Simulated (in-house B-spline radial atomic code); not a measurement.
## Ionising neutral fermium with different functionals

Computed with a radial B-spline atomic code at the basis-set limit: four-component Dirac-Coulomb Hamiltonian, Fermi nucleus of rms radius 5.88517 fm, spin-restricted, spherical fractional occupations for the functionals. The ionisation energy is the difference of two self-consistent energies, [Rn] 5f12 7s2 → [Rn] 5f12 7s1, without Breit or QED terms; ε is the level of the shell that loses the electron (mean over j).

Hybrids are left out here: with spherical fractional occupations of an open shell their exact exchange keeps a self-interaction that integer-occupation calculations don't have.

```tsv
method	rung	ΔSCF (eV)	-ε(7s) (eV)
LDA VWN5	LDA	7.01	4.26
relativistic LDA	LDA	6.98	4.24
LDA PW92	LDA	7.01	4.26
LDA exchange-only	LDA	6.10	3.40
PBE	GGA	6.74	4.06
PBEsol	GGA	6.77	4.09
BLYP	GGA	6.74	3.98
RPBE	GGA	6.61	3.97
PW91	GGA	6.79	4.10
BP86	GGA	6.93	4.22
AM05	GGA	6.71	4.02
OLYP	GGA	6.35	3.70
```

(1) How do they compare with the NIST value?

## Answers

(1) NIST lists 6.50 eV ± 0.07 (semi-empirical, ground level to ground level). Errors run from -0.40 to +0.51 eV; RPBE is closest (+0.11 eV), though others lie within the uncertainty of it, and part of that can be cancellation, since the calculations leave out Breit-QED terms, spin polarisation, the choice among j levels, multiplet and fine-structure energies.

Timing: 12 timed runs behind this needed 3.6 to 4 s of wall time each (median 3.7 s), on one thread (processor not recorded).
